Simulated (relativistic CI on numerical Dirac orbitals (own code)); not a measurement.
## Calculated levels, Bh48+

Method of calculation: Dirac-Coulomb-Breit CI, KLI orbitals optimised for each configuration, a model potential for QED, unscaled Slater integrals (own radial code, finite nucleus).

Configuration list (outside the closed core [Ar] 3d10): 4s²4p⁶4d¹⁰4f¹³, 4s²4p⁶4d⁹4f¹⁴, 4s²4p⁶4d¹⁰4f¹²5s, 4s²4p⁶4d¹⁰4f¹¹5s², 4s²4p⁶4d¹⁰4f¹²5p, 4s²4p⁵4d¹⁰4f¹⁴, 4s²4p⁶4d¹⁰4f¹¹5s5p, 4s²4p⁶4d⁹4f¹³5s, 4s²4p⁶4d¹⁰4f¹²5d, 4s²4p⁶4d⁹4f¹²5s², 4s²4p⁶4d¹⁰4f¹¹5p², 4s²4p⁶4d¹⁰4f¹¹5s5d, 4s4p⁶4d¹⁰4f¹⁴, 4s²4p⁶4d⁸4f¹⁴5s, 4s²4p⁶4d¹⁰4f¹²5f, 4s²4p⁶4d⁹4f¹³5p, 4s²4p⁶4d⁹4f¹²5s5p, 4s²4p⁶4d¹⁰4f¹¹5p5d, 4s²4p⁶4d⁸4f¹⁴5p, 4s²4p⁶4d¹⁰4f¹²6s, 4s²4p⁶4d¹⁰4f¹²5g, 4s²4p⁶4d⁸4f¹³5s², 4s²4p⁶4d⁹4f¹²5p², 4s²4p⁶4d¹⁰4f¹¹5d², 4s²4p⁶4d¹⁰4f¹²6p, 4s²4p⁶4d⁹4f¹³5d, 4s²4p⁵4d¹⁰4f¹²5s², 4s²4p⁶4d⁸4f¹⁴5d, 4s²4p⁵4d¹⁰4f¹³5s, 4s²4p⁵4d⁹4f¹⁴5s, 4s²4p⁶4d¹⁰4f¹²6d, 4s²4p⁶4d¹⁰4f¹²7s, 4s²4p⁶4d⁹4f¹³6s, 4p⁶4d¹⁰4f¹⁴5s. Levels of other configurations are missing.

The lowest level is 4s²4p⁶4d¹⁰4f¹³ ²F°7/2, with 100 % of that term; Hund's rules for 4s²4p⁶4d¹⁰4f¹³ give ²F° with J = 7/2, in agreement.

| No. | Configuration | Term | J | E (10³ cm⁻¹) | % | Next component (%) | jj configuration (%) |
| --- | --- | --- | --- | --- | --- | --- | --- |
| 1 | 4s²4p⁶4d¹⁰4f¹³ | ²F° | 7/2 | 0.0 | 100 |  | 4f7/2^7 (100) |
| 2 | 4s²4p⁶4d¹⁰4f¹³ | ²F° | 5/2 | 235.8 | 100 |  | 4f5/2^5 4f7/2^8 (100) |
| 3 | 4f¹²(3H)5s | ⁴H | 13/2 | 2967.6 | 93 | 7 ²I | 4f7/2^6 5s (98) |
| 4 | 4f¹²(3H)5s | ²H | 11/2 | 2984.3 | 62 | 30 ⁴H | 4f7/2^6 5s (98) |
| 5 | 4f¹²(3F)5s | ⁴F | 9/2 | 2986.0 | 62 | 35 ²G | 4f7/2^6 5s (100) |
| 6 | 4f¹²(3F)5s | ²F | 7/2 | 2996.6 | 41 | 38 ²G | 4f7/2^6 5s (100) |
| 7 | 4f¹²(1D)5s | ²D | 5/2 | 3050.7 | 52 | 30 ⁴P | 4f7/2^6 5s (99) |
| 8 | 4f¹²(1D)5s | ²D | 3/2 | 3054.1 | 54 | 21 ²P | 4f7/2^6 5s (98) |
| 9 | 4f¹²(3P)5s | ⁴P | 1/2 | 3151.9 | 42 | 42 ²S | 4f7/2^6 5s (97) |
| 10 | 4f¹²(3H)5s | ⁴H | 11/2 | 3203.3 | 68 | 31 ²H | 4f5/2^5 4f7/2^7 5s (100) |
| 11 | 4f¹²(3H)5s | ⁴H | 9/2 | 3203.4 | 73 | 21 ²H | 4f5/2^5 4f7/2^7 5s (100) |
| 12 | 4f¹²(3F)5s | ⁴F | 7/2 | 3219.9 | 63 | 21 ²G | 4f5/2^5 4f7/2^7 5s (100) |
| 13 | 4f¹²(1G)5s | ²G | 9/2 | 3224.9 | 38 | 32 ⁴F | 4f5/2^5 4f7/2^7 5s (100) |
| 14 | 4f¹²(3F)5s | ⁴F | 5/2 | 3231.2 | 65 | 33 ²F | 4f5/2^5 4f7/2^7 5s (99) |
| 15 | 4f¹²(3F)5s | ²F | 7/2 | 3234.0 | 56 | 19 ⁴F | 4f5/2^5 4f7/2^7 5s (99) |
| 16 | 4f¹²(3P)5s | ⁴P | 5/2 | 3282.6 | 55 | 31 ²F | 4f5/2^5 4f7/2^7 5s (98) |
| 17 | 4f¹²(3F)5s | ⁴F | 3/2 | 3286.3 | 38 | 33 ²P | 4f5/2^5 4f7/2^7 5s (96) |
| 18 | 4f¹²(1I)5s | ²I | 13/2 | 3296.3 | 93 | 7 ⁴H | 4f5/2^5 4f7/2^7 5s (98) |
| 19 | 4f¹²(1I)5s | ²I | 11/2 | 3297.6 | 92 | 6 ²H | 4f5/2^5 4f7/2^7 5s (99) |
| 20 | 4f¹²(3P)5s | ⁴P | 3/2 | 3318.4 | 66 | 32 ²P | 4f5/2^5 4f7/2^7 5s (99) |
| 21 | 4f¹²(3P)5s | ²P | 1/2 | 3330.0 | 69 | 31 ⁴P | 4f5/2^5 4f7/2^7 5s (100) |
| 22 | 4f¹²(3H)5s | ⁴H | 7/2 | 3444.7 | 69 | 27 ²G | 4f5/2^4 4f7/2^8 5s (99) |
| 23 | 4f¹²(3H)5s | ²H | 9/2 | 3455.5 | 47 | 25 ⁴H | 4f5/2^4 4f7/2^8 5s (100) |
| 24 | 4f¹²(1D)5s | ²D | 3/2 | 3501.6 | 44 | 39 ⁴F | 4f5/2^4 4f7/2^8 5s (97) |
| 25 | 4f¹²(1D)5s | ²D | 5/2 | 3504.5 | 43 | 27 ²F | 4f5/2^4 4f7/2^8 5s (98) |
| 26 | 4f¹²(1S)5s | ²S | 1/2 | 3631.4 | 57 | 27 ⁴P | 4f5/2^4 4f7/2^8 5s (98) |
| 27 | 4f¹²(3H)5p | ⁴G° | 11/2 | 3796.3 | 56 | 22 ²H° | 4f7/2^6 5p1/2 (99) |
| 28 | 4f¹²(3H)5p | ²I° | 13/2 | 3806.8 | 43 | 26 ⁴I° | 4f7/2^6 5p1/2 (99) |
| 29 | 4f¹²(1G)5p | ²F° | 7/2 | 3813.9 | 32 | 32 ⁴D° | 4f7/2^6 5p1/2 (100) |
| 30 | 4f¹²(3F)5p | ²G° | 9/2 | 3821.2 | 36 | 27 ²H° | 4f7/2^6 5p1/2 (100) |
| 31 | 4f¹²(1D)5p | ²D° | 3/2 | 3876.8 | 36 | 30 ²P° | 4f7/2^6 5p1/2 (99) |
| 32 | 4f¹²(1D)5p | ²F° | 5/2 | 3880.8 | 45 | 25 ²D° | 4f7/2^6 5p1/2 (99) |
| 33 | 4s²4p⁶4d⁹4f¹⁴ | ²D | 5/2 | 3888.3 | 100 |  | 4d5/2^5 (100) |
| 34 | 4f¹²(1S)5p | ²P° | 1/2 | 3978.8 | 55 | 32 ⁴D° | 4f7/2^6 5p1/2 (98) |
| 35 | 4f¹²(3H)5p | ⁴I° | 11/2 | 4031.3 | 52 | 20 ²I° | 4f5/2^5 4f7/2^7 5p1/2 (100) |
| 36 | 4f¹²(3H)5p | ⁴G° | 9/2 | 4033.1 | 32 | 32 ⁴H° | 4f5/2^5 4f7/2^7 5p1/2 (100) |
| 37 | 4f¹²(3F)5p | ⁴G° | 7/2 | 4048.5 | 29 | 26 ²G° | 4f5/2^5 4f7/2^7 5p1/2 (100) |
| 38 | 4f¹²(1G)5p | ²H° | 9/2 | 4056.2 | 35 | 27 ²G° | 4f5/2^5 4f7/2^7 5p1/2 (100) |
| 39 | 4f¹²(3F)5p | ⁴F° | 5/2 | 4057.3 | 40 | 27 ⁴D° | 4f5/2^5 4f7/2^7 5p1/2 (100) |
| 40 | 4f¹²(3F)5p | ²F° | 7/2 | 4066.7 | 32 | 29 ⁴G° | 4f5/2^5 4f7/2^7 5p1/2 (100) |
| 41 | 4f¹²(3P)5p | ⁴P° | 3/2 | 4108.6 | 26 | 21 ²D° | 4f5/2^5 4f7/2^7 5p1/2 (97) |
| 42 | 4f¹²(3P)5p | ²D° | 5/2 | 4117.1 | 28 | 25 ⁴G° | 4f5/2^5 4f7/2^7 5p1/2 (97) |
| 43 | 4f¹²(1I)5p | ²K° | 13/2 | 4123.3 | 68 | 28 ²I° | 4f5/2^5 4f7/2^7 5p1/2 (99) |
| 44 | 4f¹²(1I)5p | ²H° | 11/2 | 4130.0 | 60 | 34 ²I° | 4f5/2^5 4f7/2^7 5p1/2 (99) |
| 45 | 4f¹²(3P)5p | ⁴P° | 1/2 | 4140.5 | 52 | 28 ⁴D° | 4f5/2^5 4f7/2^7 5p1/2 (100) |
| 46 | 4f¹²(3P)5p | ⁴D° | 3/2 | 4157.0 | 47 | 30 ²P° | 4f5/2^5 4f7/2^7 5p1/2 (100) |
| 47 | 4f¹²(3H)5p | ⁴I° | 9/2 | 4273.8 | 51 | 35 ²H° | 4f5/2^4 4f7/2^8 5p1/2 (100) |
| 48 | 4f¹²(3H)5p | ²G° | 7/2 | 4294.9 | 42 | 28 ⁴H° | 4f5/2^4 4f7/2^8 5p1/2 (100) |
| 49 | 4f¹²(1D)5p | ²F° | 5/2 | 4331.3 | 44 | 30 ⁴G° | 4f5/2^4 4f7/2^8 5p1/2 (98) |
| 50 | 4f¹²(1D)5p | ²D° | 3/2 | 4342.9 | 41 | 23 ²P° | 4f5/2^4 4f7/2^8 5p1/2 (98) |
| 51 | 4f¹²(1S)5p | ²P° | 1/2 | 4463.8 | 67 | 24 ⁴D° | 4f5/2^4 4f7/2^8 5p1/2 (98) |
| 52 | 4s²4p⁶4d⁹4f¹⁴ | ²D | 3/2 | 4704.1 | 100 |  | 4d3/2^3 4d5/2^6 (100) |
| 53 | 4f¹²(3H)5p | ⁴I° | 15/2 | 5511.7 | 93 | 7 ²K° | 4f7/2^6 5p3/2 (99) |
| 54 | 4f¹²(3H)5p | ²G° | 9/2 | 5521.1 | 62 | 24 ⁴G° | 4f7/2^6 5p3/2 (98) |
| 55 | 4f¹²(3F)5p | ⁴G° | 11/2 | 5523.3 | 47 | 44 ²H° | 4f7/2^6 5p3/2 (99) |
| 56 | 4f¹²(1G)5p | ²G° | 9/2 | 5540.2 | 45 | 39 ⁴F° | 4f7/2^6 5p3/2 (99) |
| 57 | 4f¹²(3F)5p | ²F° | 7/2 | 5543.0 | 48 | 24 ⁴D° | 4f7/2^6 5p3/2 (99) |
| 58 | 4f¹²(3H)5p | ⁴H° | 13/2 | 5543.7 | 65 | 31 ²I° | 4f7/2^6 5p3/2 (98) |
| 59 | 4f¹²(3F)5p | ²D° | 5/2 | 5547.6 | 41 | 40 ²F° | 4f7/2^6 5p3/2 (99) |
| 60 | 4f¹²(3F)5p | ⁴G° | 11/2 | 5558.7 | 47 | 43 ²H° | 4f7/2^6 5p3/2 (99) |
| 61 | 4f¹²(1D)5p | ²D° | 5/2 | 5591.8 | 50 | 18 ²F° | 4f7/2^6 5p3/2 (98) |
| 62 | 4f¹²(1D)5p | ²P° | 3/2 | 5604.0 | 45 | 26 ²D° | 4f7/2^6 5p3/2 (97) |
| 63 | 4f¹²(1D)5p | ²F° | 7/2 | 5620.2 | 51 | 28 ⁴D° | 4f7/2^6 5p3/2 (98) |
| 64 | 4f¹²(1D)5p | ²P° | 1/2 | 5626.2 | 60 | 21 ⁴D° | 4f7/2^6 5p3/2 (98) |
| 65 | 4f¹²(1S)5p | ²P° | 3/2 | 5714.3 | 41 | 20 ²D° | 4f7/2^6 5p3/2 (97) |
| 66 | 4f¹²(3H)5p | ⁴G° | 7/2 | 5738.6 | 57 | 28 ²G° | 4f5/2^5 4f7/2^7 5p3/2 (99) |
| 67 | 4f¹²(3H)5p | ⁴I° | 13/2 | 5746.8 | 69 | 28 ²I° | 4f5/2^5 4f7/2^7 5p3/2 (100) |
| 68 | 4f¹²(3H)5p | ⁴G° | 9/2 | 5752.6 | 43 | 24 ⁴H° | 4f5/2^5 4f7/2^7 5p3/2 (99) |
| 69 | 4f¹²(3H)5p | ⁴H° | 11/2 | 5769.7 | 40 | 26 ²H° | 4f5/2^5 4f7/2^7 5p3/2 (100) |
| 70 | 4f¹²(1G)5p | ²F° | 5/2 | 5772.4 | 26 | 24 ⁴D° | 4f5/2^5 4f7/2^7 5p3/2 (98) |

Energies count from the lowest computed level; ° marks odd parity. Percentages are summed over parent terms; the parents shown are those of the largest component, closed shells are left out there. Filled j subshells are mostly left out of the jj labels.

The mean weight of the leading LS term, summed over parents, in these 70 levels is 55 %, and that of the leading jj configuration (from the same eigenvectors) 99 %, so jj coupling describes them better and the LS labels are nominal.

At this charge energies of transitions that change n are usually good to better than 1 %, and those within a shell (Δn = 0) to a few per cent.

LS names give the leading component of a level, which can be under half, so a name can repeat, a term be missing and a line seem to break the LS rules.

The run behind this took 19 s of wall time on one thread (processor not recorded).
